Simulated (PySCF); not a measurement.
The same groups moved round the core (azulene methoxy). All species are isolated molecules in the gas phase. One relaxed conformer stands for each flexible species; it need not be the lowest. Strings in code marks are SMILES.

The HOMO–LUMO gap from two functionals at the same geometries (PBE0-D4/def2-SVP), both in PySCF: PBE-D3(BJ)/def2-TZVP and PBE0-D4/def2-TZVP. 

| species | PBE-D3(BJ)/def2-TZVP (eV) | PBE0-D4/def2-TZVP (eV) |
|---|---|---|
| `COc1cc2cccccc-2c1` (C–O–C–C torsion 0°) | 2.38 | 3.91 |
| `COc1ccc2cccc-2cc1` (C–O–C–C torsion 0°) | 2.29 | 3.83 |
| `COc1cccc2cccc-2c1` (C–O–C–C torsion 180°) | 1.77 | 3.28 |

Over these rows, drawn at random from the members with no instability flagged (it was tested for open shells, ions and some series alone), PBE minus PBE0-D4: mean -1.53 eV, from -1.54 eV to -1.52 eV.
